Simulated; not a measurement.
The gallium ion Ga6+, configuration [Ar] 3d6 4p1 (not the ground configuration). Calculated with a radial shooting solver on a logarithmic mesh with Libxc functionals: scalar-relativistic Kohn-Sham, r2SCAN, spin-polarised, spherical densities, finite nucleus; open shells are filled with parallel spins first; meta-GGA in the generalised Kohn-Sham scheme; Fermi nuclear charge, rms radius 3.9973 fm.

Normalised radial functions P(r) = r R(r), r in bohr:

```
   r/bohr * 3s up, o 3p down, + 3d down (the largest magnitude, 1.38, reaches the edge; | marks zero, & curves that meet)
 0.002731                             & *
 0.004009                             &  *
 0.005886                             &   *
 0.008711                             &     *
  0.01279                             +o     *
  0.01893                             + o     *
  0.02779                             +   o    *
  0.04113                             +     &
  0.06038                             |&        o
  0.08864                     *       |  +         o
   0.1312              *              |     +       o
   0.1926                 *           |      o   +
    0.285                      o      |   *             +
   0.4185       o                     |                     *+
   0.6193   o                         |                      +   *
   0.9093             o               |               &
    1.335                        o    |   *  +
    1.976                            o* +
      2.9                             &
    4.293                             &
```

3s up: eigenvalue -282.82 eV, 2 radial nodes at r = 0.0629, 0.266 bohr, <r> = 0.625 bohr, 90 % of the charge inside 0.927 bohr. 3p down: eigenvalue -222.27 eV, 1 radial node at r = 0.239 bohr, <r> = 0.644 bohr, 90 % of the charge inside 0.977 bohr. 3d down: eigenvalue -137.25 eV, 0 radial nodes, <r> = 0.662 bohr, 90 % of the charge inside 1.07 bohr.

Cost: the run behind this needed 0.14 s (wall time) on one thread (processor not recorded).
